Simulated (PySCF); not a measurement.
CH3F3GeOSi

CH3F3GeOSi is a germylene (divalent Ge1, bonded to 1 C + 1 O), neutral, singlet. The structure, one conformer, was relaxed in the gas phase by PBE0-D3(BJ)/def2-SVP. No frequency run checks that it is a minimum.

The strong deshielding of the divalent centre rests on a low-lying excitation, and density functionals tend to overstate it.

SMILES: [CH3][Ge][O][Si](F)(F)F

| atom | x (Å) | y (Å) | z (Å) |
| --- | --- | --- | --- |
| Ge1 | 1.037 | -1.046 | -1.409 |
| C2 | 1.743 | -0.128 | 0.207 |
| O3 | -0.716 | -0.604 | -1.148 |
| Si4 | -1.650 | 0.177 | -0.095 |
| F5 | -1.362 | -0.282 | 1.414 |
| F6 | -1.410 | 1.758 | -0.147 |
| F7 | -3.194 | -0.090 | -0.387 |
| H8 | 2.827 | -0.274 | 0.325 |
| H9 | 1.539 | 0.955 | 0.131 |
| H10 | 1.226 | -0.491 | 1.111 |

Shieldings: GIAO PBE0/pcSseg-1. Shifts are against computed references at the same level: C TMS (σ 184.4 ppm), H TMS (σ 31.27 ppm), Si TMS (σ 352.0 ppm). Core levels by delta-SCF with SCAN, pcX-2 on the ionised atom and pcseg-1 elsewhere, spin-free X2C (2p3/2 is the spin-free 2p value less a third of a first-order spin-orbit splitting); from the vacuum level, for chosen atoms.

Question: Give the NMR and core-level values of the distinct atoms.

Answer: 
```csv
atoms,bonded to,σ (ppm),δ (ppm),core level (eV)
Ge1,1 C + 1 O,321.9,-,-
C2,1 Ge + 3 H,141.5,42.9,1s 290.35
O3,1 Ge + 1 Si,100.5,-,1s 538.32
Si4,3 F + 1 O,452.5,-100.5,2p3/2 110.23
F5,1 Si,332.6,-,1s 693.28
F6,1 Si,333.8,-,1s 693.29
F7,1 Si,336.4,-,-
H8 H9 H10,1 C,30.01,1.26,-
```

Values are those of this one static structure, with the three H of a rotating XH3 group averaged; atoms that internal rotation interchanges would show their mean in an NMR spectrum.

Question: By CAM-B3LYP/def2-SVPD (TDDFT singlets, Tamm-Dancoff triplets, ionisation by delta-SCF), where does absorption start, and what does vertical ionisation take?

Answer: The lowest singlet lies at 3.17 eV (f 0.021), the strongest of the first 6 at 7.32 eV (f 0.420), the lowest triplet at 2.10 eV; vertical ionisation takes 9.53 eV.

Shieldings and excitations lack spin-orbit coupling, which matters at and next to atoms heavier than Zn.

Run times: 3 timed runs behind this (inputs of 10 atoms) needed 22 to 83 s of wall time each, on one thread of Arm Neoverse V1. Among them: PBE0/pcSseg-1 NMR shielding, 22 s; TDDFT CAM-B3LYP/def2-SVPD, 83 s. Each time covers all that its run computed. The hosts were shared with other jobs, which can slow a run.
